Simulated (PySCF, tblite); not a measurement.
Isomers of C7H11S (doublet state), one GFN2-xTB conformer each. Single-point energies are computed at B3LYP/pcH-1 (PySCF, gas phase, no added dispersion term), electronic only. GFN2-xTB treats the open shell by occupation alone, and not every SCF solution was tested for stability.

Task: Rank them by B3LYP/pcH-1 energy, lowest first (kcal/mol).
A. `[CH3:1][S:2][CH2:3][C@@H:4]1[CH2:5][C@@H:6]2[CH2:7][C:8]12` (doublet state) with C1–S2–C3–C4 -77°, S2–C3–C4–C5 -61°
B. `[CH2:1]=[CH:2]/[C:3]=[CH:4]\[CH2:5][CH2:6][S:7][CH3:8]` (doublet state) with C3–C4–C5–C6 -115°, C4–C5–C6–S7 -176°, C5–C6–S7–C8 -74°
C. `[SH:1][CH2:2][C@@H:3]1[CH:4][C@H:5]2[CH2:6][C@H:7]2[CH2:8]1` (doublet state) with H–S1–C2–C3 -64°, S1–C2–C3–C4 -173°, C2–C3–C4–C5 -138°, C3–C4–C5–C6 -53°, C4–C5–C6–C7 95°, C5–C6–C7–C8 -97°
D. `[CH2:1]=[CH:2]/[CH:3]=[CH:4]\[CH2:5][CH:6][S:7][CH3:8]` (doublet state) with C1–C2–C3–C4 180°, C3–C4–C5–C6 -96°, C4–C5–C6–S7 -85°, C5–C6–S7–C8 -42°
E. `[CH2:1]=[C:2]/[CH:3]=[CH:4]\[CH2:5][CH2:6][S:7][CH3:8]` (doublet state) with C3–C4–C5–C6 -103°, C4–C5–C6–S7 -176°, C5–C6–S7–C8 -73°
F. `[CH3:1][S:2][CH2:3][C:4]12[CH2:5][C:6]([CH2:7]1)[CH2:8]2` (doublet state) with C1–S2–C3–C4 -85°, S2–C3–C4–C5 59°

Result: C (0.0), D (1.8), E (4.8), B (5.6), A (35.9), F (43.9).

As drawn, the lowest has a three-membered ring and an S–H bond, which the highest lacks; the highest has a four-membered ring and a quaternary carbon, which the lowest lacks. Neighbours under 5.0 kcal/mol apart (SC[C@@H]1[CH][C@H]2C[C@H]2C1 and C=C/C=C\C[CH]SC; C=C/C=C\C[CH]SC and C=[C]/C=C\CCSC; C=[C]/C=C\CCSC and C=C/[C]=C\CCSC) can change places with a better method, another conformer or zero-point energy. GFN2-xTB itself gives, in the same order: 0.0, 28.2, 29.6, 31.8, 37.7, 43.8. Both levels put the same isomer lowest; measured from each level's own lowest isomer, the values differ by up to 26.4 kcal/mol (C=C/C=C\C[CH]SC: 28.2 against 1.8).

Task: What happens when harmonic zero-point energies from GFN2-xTB frequencies are added?

Result: 
| SMILES | ZPE (kcal/mol) | electronic (kcal/mol) | with ZPE (kcal/mol) |
| --- | --- | --- | --- |
| SC[C@@H]1[CH][C@H]2C[C@H]2C1 | 97.9 | 0.0 | 0.0 |
| C=C/C=C\C[CH]SC | 96.7 | 1.8 | 0.7 |
| C=[C]/C=C\CCSC | 95.9 | 4.8 | 2.9 |
| C=C/[C]=C\CCSC | 96.2 | 5.6 | 3.9 |
| CSC[C@@H]1C[C@@H]2C[C]12 | 99.0 | 35.9 | 37.0 |
| CSCC12C[C](C1)C2 | 99.3 | 43.9 | 45.4 |

The zero-point energies span 3.4 kcal/mol. The order is unchanged.

Task: As an exercise, what shares would exp(−E/RT) give at 2000 K from these electronic energies alone (no entropy, no degeneracies)?

Result: RT = 3.974 kcal/mol: SC[C@@H]1[CH][C@H]2C[C@H]2C1 45.8 %, C=C/C=C\C[CH]SC 29.1 %, C=[C]/C=C\CCSC 13.8 %, C=C/[C]=C\CCSC 11.3 %, CSC[C@@H]1C[C@@H]2C[C]12 under 0.1 %, CSCC12C[C](C1)C2 under 0.1 %.

Wall time of the runs with 19 atoms in the input: PySCF (6 runs), 1.7 to 4.5 min each. They ran on one thread of various Arm Neoverse and Intel Xeon processors. The hosts were shared with other jobs.
